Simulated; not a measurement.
The einsteinium ion Es27+, 72 electrons, occupied as [Xe] 4f14 5d4 (the NIST ground configuration). Method: scalar-relativistic Kohn-Sham, PBE, spin-polarised, spherical densities, finite nucleus; open shells are filled with parallel spins first (spin-orbit coupling, left out, can overturn this in heavy ions); Fermi nuclear charge, rms radius 5.85 fm (estimated from 0.836 A^(1/3) + 0.57 fm); computed with a radial shooting solver on a logarithmic mesh with Libxc functionals. Some entries of the table are withheld. Estimate them.

orbital  occ.  eigenvalue (hartree)  <r> (bohr)  <r^2> (bohr^2)
1s up       1             -5134.670     0.01220       0.0002114
1s down     1             -5134.669     0.01220       0.0002114
2s up       1             -1009.971     0.05115        0.003125
2s down     1             -1009.920     0.05115        0.003125
2p up       3             -820.8957     0.04872        0.002916
2p down     3             -820.8512     0.04872        0.002916
3s up       1             -280.5829      0.1321         0.02002
3s down     1             -280.5606      0.1321         0.02002
3p up       3             -228.9382      0.1381         0.02215
3p down     3             -228.9140      0.1381         0.02214
3d up       5             -189.1243      0.1261         0.01856
3d down     5             -189.0854      0.1261         0.01856
4s up       1             -93.36610      0.2830         0.09031
4s down     1             -93.32042      0.2830         0.09031
4p up       3             -76.43938      0.3074          0.1072
4p down     3             -76.39706      0.3074          0.1072
4d up       5             -61.20892      0.3167          0.1151
4d down     5             -61.15782      0.3165          0.1150
4f up       7                   (1)      0.3047          0.1074
4f down     7                   (2)      0.3043          0.1071
5s up       1             -39.94144      0.5550          0.3431
5s down     1             -39.71378      0.5536          0.3416
5p up       3             -34.06028      0.6114          0.4172
5p down     3             -33.79897      0.6105          0.4164
5d up       4             -28.25439      0.6643          0.4955
5d down     0             -27.98506      0.6645          0.4961

Answer. 
(1) 4f up eigenvalue (hartree): -45.79963
(2) 4f down eigenvalue (hartree): -45.74621

Time and hardware: the calculation behind this took 0.28 s on one thread (processor not recorded).
